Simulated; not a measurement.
Results of a calculation; reference values are marked as such.
Rb, configuration [Kr] 5s1 (the NIST ground configuration). Level of theory: scalar-relativistic Kohn-Sham, PBEsol, spin-polarised, spherical densities, point nucleus; open shells are filled with parallel spins first (spin-orbit coupling, left out, can overturn this in heavy ions) (a radial shooting solver on a logarithmic mesh with Libxc functionals).

Normalised radial functions P(r) = r R(r), r in bohr:

| r | 3d down | 4s up | 4s down |
|---|---|---|---|
| 0.007038 | 0.0003 | 0.1182 | 0.1183 |
| 0.01102 | 0.0012 | 0.1540 | 0.1541 |
| 0.01724 | 0.0040 | 0.1787 | 0.1788 |
| 0.02699 | 0.0136 | 0.1643 | 0.1644 |
| 0.04224 | 0.0431 | 0.0718 | 0.0718 |
| 0.06664 | 0.1280 | -0.1152 | -0.1153 |
| 0.1043 | 0.3277 | -0.2892 | -0.2894 |
| 0.1633 | 0.6983 | -0.2105 | -0.2106 |
| 0.2555 | 1.1570 | 0.2148 | 0.2150 |
| 0.4 | 1.3796 | 0.4786 | 0.4789 |
| 0.626 | 1.0911 | -0.0239 | -0.0240 |
| 0.9798 | 0.5210 | -0.7968 | -0.7973 |
| 1.546 | 0.1244 | -0.8572 | -0.8578 |
| 2.42 | 0.0117 | -0.3621 | -0.3608 |
| 3.787 | 0.0003 | -0.0585 | -0.0573 |
| 5.928 | 0.0000 | -0.0027 | -0.0026 |
| 9.278 | 0.0000 | 0.0000 | 0.0000 |
| 14.52 | 0.0000 | 0.0000 | 0.0000 |

3d down: eigenvalue -103.90 eV, 0 radial nodes, <r> = 0.525 bohr, 90 % of the charge inside 0.856 bohr. 4s up: eigenvalue -31.839 eV, 3 radial nodes at r = 0.0515, 0.209, 0.618 bohr, <r> = 1.46 bohr, 90 % of the charge inside 2.15 bohr. 4s down: eigenvalue -31.798 eV, 3 radial nodes at r = 0.0515, 0.209, 0.618 bohr, <r> = 1.45 bohr, 90 % of the charge inside 2.15 bohr.

Run time: the calculation behind this took 0.19 s (wall time) on one thread (processor not recorded).
